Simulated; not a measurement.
Total energies of CrCl tetrapyrazinoporphyrazine (C24H8ClCrN16) from the program at B3LYP-D4/def2-SVP, gas phase (1 Eh = 27.2114 eV = 2625.5 kJ/mol). The reference geometry is relaxed at r2SCAN-D4/def2-SVP.

| state | geometry | energy (Eh) |
| --- | --- | --- |
| charge 0 quartet | reference | -3298.81981 |
| charge 1 quintet | reference | -3298.54937 |
| free C atom (triplet) | – | -37.81406 |
| free N atom (quartet) | – | -54.53778 |
| free H atom (doublet) | – | -0.50126 |
| free Cr atom (septet) | – | -1044.30092 |
| free Cl atom (doublet) | – | -460.00600 |

B3LYP takes the VWN-RPA correlation. Single mean-field runs in def2-SVP are fitted with def2-universal-jkfit.

Other spin states of the ions weren't run at this level and may lie lower.

Question: Work out the vertical ionisation energy to the quintet.

Answer: E(charge 1 quintet) − E(charge 0 quartet) = -3298.54937 − (-3298.81981) = 0.27044 Eh = 7.36 eV. For comparison, −ε of the highest occupied level of the spin that leaves is 6.17 eV at this level, 1.19 eV less.

Question: What is the binding energy per atom against free atoms?

Answer: Atoms: 24 × (-37.81406) + 16 × (-54.53778) + 8 × (-0.50126) + 1 × (-1044.30092) + 1 × (-460.00600) = -3288.45892 Eh. Binding: -3288.45892 − (-3298.81981) = 10.36089 Eh = 281.93 eV, or 5.64 eV for each of 50 atoms (no zero-point energy, no counterpoise term).

 The doublet lies 0.95 eV above the quartet at this level but is left out (at the level of its geometry, ⟨S²⟩ 1.77, where a pure state has 0.75).

Run times: of two timed runs behind this (B3LYP-D4/def2-SVP single point; inputs of 50 atoms), the shorter took 13 s of wall time and the longer 14 s, on one NVIDIA H100 GPU, with 2 threads of AMD EPYC 7R13. Launch command: `dft run in.yaml --threads 2 --pin off --events-out ev --progress --plain --max-ram 22528MiB --backend cuda --devices 0, --max-vram 18GiB`. The hosts and some GPUs were shared, and the program was a development build.
